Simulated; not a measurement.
Results of a calculation; reference values are marked as such.
All-electron atom: Es+ in [Rn] 5f11 7s1. Code: a radial shooting solver on a logarithmic mesh with Libxc functionals. Model: scalar-relativistic Kohn-Sham, PBE, spin-polarised, spherical densities, finite nucleus; open shells are filled with parallel spins first (spin-orbit coupling, left out, can overturn this in heavy ions); Fermi nuclear charge, rms radius 5.85 fm (estimated from 0.836 A^(1/3) + 0.57 fm).

Normalised radial functions P(r) = r R(r), r in bohr:

```
   r/bohr * 6p up, o 5f up, + 7s down (the largest magnitude, 1.01, reaches the edge; | marks zero, & curves that meet)
 0.001546                             &+
 0.001814                             &+
 0.002129                             &+
 0.002498                             &+
 0.002908                             &+
 0.003413                             o&
 0.004005                             o&
   0.0047                             o&
 0.005515                             o&
 0.006472                             o&
 0.007595                             o+*
 0.008842                             o+*
  0.01038                             o+*
  0.01218                             &  *
  0.01429                             &  *
  0.01677                            +o   *
  0.01968                            +o   *
  0.02309                            +o    *
  0.02688                           + o    *
  0.03155                           + o   *
  0.03702                           + o   *
  0.04344                            +|o*
  0.05098                            +|&
  0.05983                            *+ o
  0.07021                         *   |+ o
  0.08174                        *    | + o
  0.09592                       *     |  +  o
   0.1126                       *     | +     o
   0.1321                          *  |+        o
    0.155                            +*           o
   0.1819                          +  |    *        o
   0.2135                         +   |       *     o
   0.2485                          +  |        *   o
   0.2916                            +|     *   o
   0.3422                             |*+ o
   0.4016                       *  o  |   +
   0.4713                  &          |    +
   0.5531           o    *            |   +
    0.649      o             *        +
   0.7556   o                     +  *|
   0.8867  o                   +      |       *
    1.041    o                +       |                *
    1.221       o               +     |                      *
    1.433           o               + |                        *
    1.682               o             |  +                   *
    1.973                  o          |        +         *
    2.297                     o       |            +*
    2.696                        o    |        *      +
    3.164                          o  |    *           +
    3.713                           o |  *           +
    4.357                            o|*          +
    5.113                            o*        +
        6                             &    +
    6.985                             &  +
    8.197                             &+
    9.619                             &+
    11.29                             &
```

6p up: eigenvalue -31.825 eV, 4 radial nodes at r = 0.0539, 0.153, 0.348, 0.774 bohr, <r> = 1.63 bohr, 90 % of the charge inside 2.37 bohr. 5f up: eigenvalue -12.029 eV, 1 radial node at r = 0.377 bohr, <r> = 1.15 bohr, 90 % of the charge inside 1.86 bohr. 7s down (empty): eigenvalue -8.829 eV, 6 radial nodes at r = 0.0134, 0.0561, 0.144, 0.314, 0.658, 1.53 bohr, <r> = 3.50 bohr, 90 % of the charge inside 5.07 bohr.

Time and hardware: the calculation behind this needed 0.39 s on one thread (processor not recorded).
